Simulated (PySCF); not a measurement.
C9H10O, SMILES CCc1ccc(C=O)cc1 (GFN2-xTB optimised geometry):

```
20

C     -1.752    -3.059    -1.501
C     -1.515    -2.639    -0.048
C     -0.754    -1.348     0.000
C     -1.427    -0.129    -0.005
C     -0.729     1.060    -0.005
C      0.667     1.057    -0.002
C      1.405     2.322    -0.001
O      0.911     3.422    -0.002
C      1.344    -0.162     0.000
C      0.638    -1.348     0.000
H     -2.305    -3.995    -1.539
H     -0.804    -3.194    -2.016
H     -2.322    -2.297    -2.027
H     -2.477    -2.522     0.454
H     -0.952    -3.422     0.465
H     -2.507    -0.120    -0.005
H     -1.242     2.010    -0.005
H      2.507     2.194     0.001
H      2.425    -0.172     0.003
H      1.168    -2.290     0.003
```

Level of theory: B3LYP/def2-SVP run with PySCF.

### Question
What are the frontier orbital energies and the dipole moment?

### Answer
HOMO-2 -7.42 eV, HOMO-1 -7.11 eV, HOMO -6.97 eV, LUMO -1.76 eV, LUMO+1 -0.55 eV; dipole moment 3.78 D.

On the same geometry PBE/def2-SVP (PySCF) gives HOMO-2 -6.66 eV, HOMO-1 -6.38 eV, HOMO -5.56 eV, LUMO -2.50 eV, LUMO+1 -1.33 eV; dipole moment 3.72 D.

Meta-Löwdin charges at B3LYP/def2-SVP: C1 -0.27, C2 -0.16, C3 0.05, C4 -0.11, C5 -0.07, C6 -0.05, C7 0.26, O8 -0.39, C9 -0.09, C10 -0.12, H11 0.10, H12 0.09, H13 0.10, H14 0.09, H15 0.09, H16 0.10, H17 0.12, H18 0.05, H19 0.10, H20 0.10.
